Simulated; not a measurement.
Program: an electronic-structure code.

Input file:

```yaml
crystal:
  periodic: [false, false, false]
  atoms:
    - { symbol: B, position_ang: [0.0, 0.0, 0.0] }
    - { symbol: "N", position_ang: [0.0, 0.0, 1.9] }
    - { symbol: H, position_ang: [-0.877, -0.2713, 2.43] }
    - { symbol: H, position_ang: [0.877, 0.2713, 2.43] }
    - { symbol: Cl, position_ang: [1.6108, 0.0, -0.93] }
    - { symbol: "N", position_ang: [-1.3423, 0.0, -0.775] }
    - { symbol: H, position_ang: [-2.0112, -0.8164, -0.6764] }
    - { symbol: H, position_ang: [-1.5914, 0.8164, -1.4036] }
    - { symbol: F, position_ang: [0.3407, -1.4991, 0.5108] }
    - { symbol: H, position_ang: [0.2402, -1.057, 1.5229] }
basis:
  gaussian: { orbitals: def2-SVP }
hamiltonian:
  xc: pbe0
  dispersion: d4
neb:
  order_check: false
  images: 7
  f_tol: 0.05
  max_iterations: 60
  final_atoms:
    - { symbol: B, position_ang: [0.0, 0.0, 0.0] }
    - { symbol: "N", position_ang: [0.0, 0.0, 1.9] }
    - { symbol: H, position_ang: [-0.877, -0.2713, 2.43] }
    - { symbol: H, position_ang: [0.877, 0.2713, 2.43] }
    - { symbol: Cl, position_ang: [1.6108, 0.0, -0.93] }
    - { symbol: "N", position_ang: [-1.3423, 0.0, -0.775] }
    - { symbol: H, position_ang: [-2.0112, -0.8164, -0.6764] }
    - { symbol: H, position_ang: [-1.5914, 0.8164, -1.4036] }
    - { symbol: F, position_ang: [0.3407, -1.4991, 0.5108] }
    - { symbol: H, position_ang: [0.2402, -1.057, 1.5229] }
  initial_path:
    images:
      - { positions_ang: [[0.0, 0.0, 0.0], [0.0, 0.0, 1.9], [-0.877, -0.2713, 2.43], [0.877, 0.2713, 2.43], [1.6108, 0.0, -0.93], [-1.3423, 0.0, -0.775], [-2.0112, -0.8164, -0.6764], [-1.5914, 0.8164, -1.4036], [0.3407, -1.4991, 0.5108], [0.2402, -1.057, 1.5229]] }
      - { positions_ang: [[0.0, 0.0, 0.0], [0.0, 0.0, 1.9], [-0.877, -0.2713, 2.43], [0.877, 0.2713, 2.43], [1.6108, 0.0, -0.93], [-1.3423, 0.0, -0.775], [-2.0112, -0.8164, -0.6764], [-1.5914, 0.8164, -1.4036], [0.3407, -1.4991, 0.5108], [0.2402, -1.057, 1.5229]] }
      - { positions_ang: [[0.0, 0.0, 0.0], [0.0, 0.0, 1.9], [-0.877, -0.2713, 2.43], [0.877, 0.2713, 2.43], [1.6108, 0.0, -0.93], [-1.3423, 0.0, -0.775], [-2.0112, -0.8164, -0.6764], [-1.5914, 0.8164, -1.4036], [0.3407, -1.4991, 0.5108], [0.2402, -1.057, 1.5229]] }
      - { positions_ang: [[0.0, 0.0, 0.0], [0.0, 0.0, 1.9], [-0.877, -0.2713, 2.43], [0.877, 0.2713, 2.43], [1.6108, 0.0, -0.93], [-1.3423, 0.0, -0.775], [-2.0112, -0.8164, -0.6764], [-1.5914, 0.8164, -1.4036], [0.3407, -1.4991, 0.5108], [0.2402, -1.057, 1.5229]] }
      - { positions_ang: [[0.0, 0.0, 0.0], [0.0, 0.0, 1.9], [-0.877, -0.2713, 2.43], [0.877, 0.2713, 2.43], [1.6108, 0.0, -0.93], [-1.3423, 0.0, -0.775], [-2.0112, -0.8164, -0.6764], [-1.5914, 0.8164, -1.4036], [0.3407, -1.4991, 0.5108], [0.2402, -1.057, 1.5229]] }
      - { positions_ang: [[0.0, 0.0, 0.0], [0.0, 0.0, 1.9], [-0.877, -0.2713, 2.43], [0.877, 0.2713, 2.43], [1.6108, 0.0, -0.93], [-1.3423, 0.0, -0.775], [-2.0112, -0.8164, -0.6764], [-1.5914, 0.8164, -1.4036], [0.3407, -1.4991, 0.5108], [0.2402, -1.057, 1.5229]] }
      - { positions_ang: [[0.0, 0.0, 0.0], [0.0, 0.0, 1.9], [-0.877, -0.2713, 2.43], [0.877, 0.2713, 2.43], [1.6108, 0.0, -0.93], [-1.3423, 0.0, -0.775], [-2.0112, -0.8164, -0.6764], [-1.5914, 0.8164, -1.4036], [0.3407, -1.4991, 0.5108], [0.2402, -1.057, 1.5229]] }
      - { positions_ang: [[0.0, 0.0, 0.0], [0.0, 0.0, 1.9], [-0.877, -0.2713, 2.43], [0.877, 0.2713, 2.43], [1.6108, 0.0, -0.93], [-1.3423, 0.0, -0.775], [-2.0112, -0.8164, -0.6764], [-1.5914, 0.8164, -1.4036], [0.3407, -1.4991, 0.5108], [0.2402, -1.057, 1.5229]] }
      - { positions_ang: [[0.0, 0.0, 0.0], [0.0, 0.0, 1.9], [-0.877, -0.2713, 2.43], [0.877, 0.2713, 2.43], [1.6108, 0.0, -0.93], [-1.3423, 0.0, -0.775], [-2.0112, -0.8164, -0.6764], [-1.5914, 0.8164, -1.4036], [0.3407, -1.4991, 0.5108], [0.2402, -1.057, 1.5229]] }
```

Launched with:

```bash
$ dft run input.yaml --threads 2 --pin off --max-ram 3072MiB --backend cpu --events-out ev --progress --plain --runs-dir out
```

What happens?

The input was rejected before any iteration.

```
Error: invalid value for `neb.final_atoms`: is identical to crystal.atoms — the two endpoints must differ for a path to exist
```
